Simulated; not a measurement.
Mulliken charges of `CC#[N+][B-](F)(F)F` from B3LYP/def2-TZVPP (PBE0-D4/def2-TZVP geometry).

```tsv
atom	x (Å)	y (Å)	z (Å)	charge (e)
C1	0.844	-1.416	1.338	-0.142
C2	0.275	-0.455	0.426	-0.068
N3	-0.176	0.305	-0.295	0.111
B4	-0.873	1.482	-1.409	0.589
F5	0.220	1.933	-2.064	-0.300
F6	-1.455	2.361	-0.564	-0.300
F7	-1.719	0.718	-2.136	-0.300
H8	1.928	-1.441	1.213	0.137
H9	0.605	-1.133	2.364	0.137
H10	0.433	-2.405	1.131	0.137
```

Problem. By hand: the dipole of these point charges (1 e Å = 4.8032 D).

Solution. Σ q r = (0.620, -1.047, 0.993) e Å, of length 1.571 e Å = 7.55 D.

Problem. How does the dipole of the full density compare? (Estimate.)

Solution. Computed: (0.710, -1.199, 1.136) e Å, 8.64 D; the point charges give 0.87 times that, at 0° from its direction.

Point charges leave out the atoms' own dipoles, such as those of lone pairs, and Mulliken's split depends on the basis, so the close match here is no proof of good charges.

B3LYP here is the variant with VWN-RPA as its local correlation; programs differ in this.

Wall-clock times of runs on this molecule (10 atoms): PBE0-D4/def2-TZVPP single point, 2.9 s; PBE0-D4/def2-TZVP relaxation, 26 s; PBE0-D4/def2-TZVP vibrational analysis, 2.9 min. They ran on 4 threads of Arm Neoverse V2. The hosts were shared with other jobs. The program was a development build.
